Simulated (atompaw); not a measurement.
## Cutoff test, Ga, PAW (atompaw)

atompaw 4.2.0.5 input, output lines left out:

```
Ga 31
GGA-PBESOL scalarrelativistic loggrid 1500 logderivrange -3 5 201
4 4 3 0 0 0
4 1 1
0 0 0
c
c
c
v
c
c
v
v
2
1.85 1.50 1.20 1.15
y
2.05
n
y
3.3
n
y
1.65
n
custom rrkj gramschmidtortho sinc
3 0.5 troulliermartins
1.85
1.85
1.85
1.85
0.95
0.95
```

The pseudo-atom Hamiltonian at the reference potential is diagonalised in spherical Bessel functions j_l(qr) that vanish at 20 bohr, with q² up to the cutoff. All-electron valence levels (Ry): 4s -0.6587, 4p -0.1890, 3d -1.4084.

Question: How do the lowest levels (Ry) of each channel move with the cutoff, and are there ghosts?

Answer:

```
cutoff (Ry)     s #1     s #2     s #3     p #1    p #2     d #1    d #2    f #1  Σ f·Δε (mRy)
          8  -0.6567  -0.0225   0.0775  -0.1884  0.0265   0.0496  0.1321  0.1031       14585.5
         15  -0.6588  -0.0227   0.0772  -0.1889  0.0264   0.0491  0.1289  0.1031       14575.1
         25  -3.6795  -0.6587  -0.0227  -0.1890  0.0264   0.0474  0.1201  0.1031       14558.9
         35  -7.7711  -0.6588  -0.0227  -0.1890  0.0264   0.0164  0.0677  0.1031       14248.5
         50  -9.5108  -0.6588  -0.0227  -0.1890  0.0264  -0.6215  0.0521  0.1031        7869.4
         70  -9.8032  -0.6588  -0.0227  -0.1890  0.0264  -1.1983  0.0513  0.1031        2101.3
        100  -9.8290  -0.6588  -0.0227  -0.1890  0.0264  -1.3958  0.0511  0.1031         126.2
        140  -9.8323  -0.6588  -0.0227  -0.1890  0.0264  -1.4068  0.0511  0.1031          16.6
        180  -9.8338  -0.6588  -0.0227  -0.1890  0.0264  -1.4080  0.0511  0.1031           4.6
        260  -9.8340  -0.6588  -0.0227  -0.1890  0.0264  -1.4083  0.0511  0.1031           1.1
        400  -9.8340  -0.6588  -0.0227  -0.1890  0.0264  -1.4084  0.0511  0.1031           0.0
```

Result: ghost state, extra bound levels that the all-electron valence spectrum of the same l lacks: s at -133.8 eV (a true bound ghost makes a file unfit for plane-wave use); 10 mRy is reached at 180 Ry and 1 mRy at 300 Ry.

Time and hardware: the atompaw run behind this took 11 s of wall time on one thread (processor not recorded).
